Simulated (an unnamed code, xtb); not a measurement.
Molecule: sum formula InCl2F, charge 0, multiplicity 1. SMILES: [F][In]([Cl])[Cl]

Atoms: F1, In2, Cl3, Cl4. Bonds: F1-In2, In2-Cl3, In2-Cl4.

Optimised bond lengths (Å) and angles (degrees) at several levels: GFN-FF with xtb; GFN1-xTB with xtb; HF/def2-TZVP with the unnamed code; PBE/def2-TZVP with the unnamed code; PBE0/def2-TZVP with the unnamed code; wB97X-V/def2-TZVP with the unnamed code; MP2/def2-TZVP with the unnamed code. MP2 uses a large frozen core (20 orbitals frozen, 12 occupied orbitals correlated), which leaves the In 4d shell essentially uncorrelated.

```json
[
 {"coordinate": "F1-In2", "GFN-FF": "1.945", "GFN1-xTB": "1.890", "HF/def2-TZVP": "1.909", "PBE/def2-TZVP": "1.953", "PBE0/def2-TZVP": "1.927", "wB97X-V/def2-TZVP": "…", "MP2/def2-TZVP": "1.941"},
 {"coordinate": "In2-Cl3", "GFN-FF": "2.344", "GFN1-xTB": "2.298", "HF/def2-TZVP": "2.295", "PBE/def2-TZVP": "2.309", "PBE0/def2-TZVP": "2.286", "wB97X-V/def2-TZVP": "…", "MP2/def2-TZVP": "2.310"},
 {"coordinate": "F1-In2-Cl3", "GFN-FF": "120.3", "GFN1-xTB": "115.8", "HF/def2-TZVP": "117.6", "PBE/def2-TZVP": "117.5", "PBE0/def2-TZVP": "117.5", "wB97X-V/def2-TZVP": "…", "MP2/def2-TZVP": "118.2"},
 {"coordinate": "Cl3-In2-Cl4", "GFN-FF": "119.4", "GFN1-xTB": "128.4", "HF/def2-TZVP": "124.8", "PBE/def2-TZVP": "125.0", "PBE0/def2-TZVP": "125.0", "wB97X-V/def2-TZVP": "…", "MP2/def2-TZVP": "123.6"}
]
```

### Question
Some entries are withheld; supply them.

### Answer

- F1-In2, wB97X-V/def2-TZVP: 1.926
- In2-Cl3, wB97X-V/def2-TZVP: 2.279
- F1-In2-Cl3, wB97X-V/def2-TZVP: 117.6
- Cl3-In2-Cl4, wB97X-V/def2-TZVP: 124.9
